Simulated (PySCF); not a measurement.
Isomers of C5H11NOSi2, mass 157.038 u with the commonest isotopes. Method used: PBE0/pcSseg-1 in PySCF (dipole) on a GFN2-xTB geometry, gas phase. One conformer each, none proved a minimum here; rigid rotors.

Question: Order these by out-of-plane moment Σ m c² = (Ia + Ib − Ic)/2, smallest first.
A. `[SiH3:1][CH2:2][SiH2:3][CH2:4][c:5]1[n:6][cH:7][cH:8][o:9]1` with Si1–C2–Si3–C4 65°, C2–Si3–C4–C5 62°, Si3–C4–C5–N6 -81°
B. `[CH3:1][O:2][C@@H:3]1[CH2:4][C@@H:5]([C:6]#[N:7])[SiH2:8][SiH2:9]1` with C1–O2–C3–C4 -75°, O2–C3–C4–C5 -56°, C3–C4–C5–C6 -175°, C4–C5–Si8–Si9 23°, C5–Si8–Si9–C3 5°
C. `[CH:1]#[C:2][Si@@H:3]([SiH2:4][NH2:5])[C@H:6]([CH3:7])[CH:8]=[O:9]` with C2–Si3–Si4–N5 -92°, Si3–Si4–N5–H 53° and -171°, C2–Si3–C6–C7 53°, Si3–C6–C8–O9 -60°

Answer: A (54.44 u·Å²), B (58.37 u·Å²), C (101.07 u·Å²).

Question: Order these by rotational constant B, smallest first.
A. `[SiH3:1][CH2:2][SiH2:3][CH2:4][c:5]1[n:6][cH:7][cH:8][o:9]1` with Si1–C2–Si3–C4 65°, C2–Si3–C4–C5 62°, Si3–C4–C5–N6 -81°
B. `[CH:1]#[C:2][Si@@H:3]([SiH2:4][NH2:5])[C@H:6]([CH3:7])[CH:8]=[O:9]` with C2–Si3–Si4–N5 -92°, Si3–Si4–N5–H 53° and -171°, C2–Si3–C6–C7 53°, Si3–C6–C8–O9 -60°
C. `[CH3:1][O:2][C@@H:3]1[CH2:4][C@@H:5]([C:6]#[N:7])[SiH2:8][SiH2:9]1` with C1–O2–C3–C4 -75°, O2–C3–C4–C5 -56°, C3–C4–C5–C6 -175°, C4–C5–Si8–Si9 23°, C5–Si8–Si9–C3 5°

Answer: A (673.4 MHz), B (876.6 MHz), C (929.7 MHz).

Question: Order these by dipole moment, largest first.
A. `[SiH3:1][CH2:2][SiH2:3][CH2:4][c:5]1[n:6][cH:7][cH:8][o:9]1` with Si1–C2–Si3–C4 65°, C2–Si3–C4–C5 62°, Si3–C4–C5–N6 -81°
B. `[CH:1]#[C:2][Si@@H:3]([SiH2:4][NH2:5])[C@H:6]([CH3:7])[CH:8]=[O:9]` with C2–Si3–Si4–N5 -92°, Si3–Si4–N5–H 53° and -171°, C2–Si3–C6–C7 53°, Si3–C6–C8–O9 -60°
C. `[CH3:1][O:2][C@@H:3]1[CH2:4][C@@H:5]([C:6]#[N:7])[SiH2:8][SiH2:9]1` with C1–O2–C3–C4 -75°, O2–C3–C4–C5 -56°, C3–C4–C5–C6 -175°, C4–C5–Si8–Si9 23°, C5–Si8–Si9–C3 5°

Answer: C (4.49 D), B (1.93 D), A (1.35 D).

```csv
SMILES,point group,Ia (u·Å²),Ib (u·Å²),Ic (u·Å²),κ,μa (D),μb (D),μc (D)
[SiH3]C[SiH2]Cc1ncco1,C1,239.14,750.51,880.77,-0.87,0.96,0.68,0.67
C#C[Si@@H]([SiH2]N)[C@H](C)C=O,C1,368.35,576.55,742.77,-0.43,0.84,1.62,0.62
CO[C@@H]1C[C@@H](C#N)[SiH2][SiH2]1,C1,328.62,543.58,755.46,-0.40,4.49,0.24,0.17
```

Run times: 3 timed runs behind this (PBE0/pcSseg-1 NMR shielding; inputs of 20 atoms) took 26 s to 1.9 min of wall time each, on one thread of various AMD EPYC and Arm Neoverse processors. The hosts were shared, so the times are rough.
